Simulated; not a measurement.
Q: Isoelectronic series with 16 electrons, all held in the configuration [Ne] 3s2 3p4, which need not be the ground one along the series. Method: Dirac Kohn-Sham, BLYP, spin-unpolarised, spherical densities, finite nucleus; open shells fill j = l - 1/2 first; Fermi nuclear charge, rms radius of each element as measured or else 0.836 A^(1/3) + 0.57 fm; computed with a radial shooting solver on a logarithmic mesh with Libxc functionals. Total energies (hartree) and orbital eigenvalues (eV):

| ion | E (hartree) | 3p3/2 | 3p1/2 |
|---|---|---|---|
| S | -399.23387 | -6.8266 | -6.9117 |
| Sc5+ | -756.56213 | -102.8233 | -103.4615 |
| Fe10+ | -1233.98226 | -278.3919 | -280.5933 |
| Ga15+ | -1833.06840 | -530.9800 | -536.5404 |
| Kr20+ | -2556.09053 | -860.3042 | -872.0622 |
| Nb25+ | -3405.91920 | -1266.569 | -1288.694 |
| Pd30+ | -4386.06076 | -1750.205 | -1788.525 |
| Sb35+ | -5500.74511 | -2311.793 | -2374.180 |
| Ba40+ | -6755.0218 | -2952.047 | -3048.868 |
| Pm45+ | -8154.9167 | -3671.797 | -3816.466 |
| Dy50+ | -9707.5520 | -4471.994 | -4681.633 |
| Lu55+ | -11421.5467 | -5353.705 | -5649.976 |
| Os60+ | -13307.2405 | -6318.115 | -6728.260 |
| Tl65+ | -15377.0058 | -7366.528 | -7924.709 |
| Rn70+ | -17645.6249 | -8500.376 | -9249.396 |
| Pa75+ | -20132.5149 | -9721.190 | -10714.86 |
| Cm80+ | -22859.9961 | -11030.65 | -12336.84 |
| Md85+ | -25857.8974 | -12430.51 | -14135.61 |

Estimate the row of Sg90+.

A: E (hartree) -29163.6471; 3p3/2 -13922.67; 3p1/2 -16137.72.

Time and hardware: 19 timed runs behind this took 0.05 to 0.06 s of wall time each (median 0.05 s), on one thread (processor not recorded).
